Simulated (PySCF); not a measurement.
## Basis-set dependence of excited states

CH6N2OSi2.
Bonds: O1–C2 (double), C2–N3, N3–Si4, Si4–N5, N5–Si6, N3–Si6. Hydrogens: H7 on C2; H8, H9 on Si4; H10 on N5; H11, H12 on Si6.

TDDFT with PBE0 (PySCF), vertical singlets, core orbitals frozen in the response, spherical d and f functions. One conformer (not necessarily the lowest) at the PBE0-D3(BJ)/def2-SVP geometry, without solvent, vibrations or thermal averaging.

Task: How do the low singlets change with the basis? Take 6-31G*, def2-SVP, 6-31+G*, def2-SVPD, aug-cc-pVDZ, def2-TZVP and def2-TZVPD.

Result: 

```
      basis  functions  diffuse  S1 (eV)  S2 (eV)  S3 (eV)  S4 (eV)  S5 (eV)  LUMO (eV)  α (au)
     6-31G*        104       no     5.53     5.67     5.93     5.94     7.23      -0.45    64.1
   def2-SVP        122       no     5.46     5.83     6.07     6.08     7.17      -0.39    67.7
    6-31+G*        128      yes     5.46     5.53     5.81     5.84     6.68      -0.94    72.9
  def2-SVPD        179      yes     5.38     5.69     5.95     5.97     6.84      -0.79    78.8
aug-cc-pVDZ        200      yes     5.36     5.50     5.77     5.81     6.54      -0.95    80.5
  def2-TZVP        234       no     5.40     5.66     5.90     5.91     6.97      -0.77    75.0
 def2-TZVPD        291      yes     5.35     5.59     5.83     5.83     6.71      -0.92    79.7
```

States are compared by their number. Against the largest diffuse basis here (def2-TZVPD, itself not a converged limit), sets without diffuse functions differ by up to 0.18 eV in S1 and 0.52 eV in S5; the smaller diffuse sets differ by up to 0.11 and 0.17 eV. State by state, the largest deviation of a set without diffuse functions is S1 0.18, S2 0.24, S3 0.24, S4 0.25, S5 0.52 eV. The same number needn't mean the same state in each row. Against def2-TZVPD the polarisability deviates by -20% in 6-31G*, -15% in def2-SVP, -9% in 6-31+G*, -1% in def2-SVPD, +1% in aug-cc-pVDZ, -6% in def2-TZVP. A single + in a Pople set puts diffuse functions on heavy atoms only.

Wall times with 12 atoms in the input: TDDFT PBE0/6-31G*, 14 s; TDDFT PBE0/6-31+G*, 16 s; TDDFT PBE0/def2-SVP, 17 s; TDDFT PBE0/aug-cc-pVDZ, 33 s; TDDFT PBE0/def2-TZVP, 41 s; TDDFT PBE0/def2-TZVPD, 55 s; TDDFT PBE0/def2-SVPD, 3.8 min. They ran on one thread of Intel Xeon Platinum 8488C. Each time covers all that its run computed. The hosts were shared with other jobs.
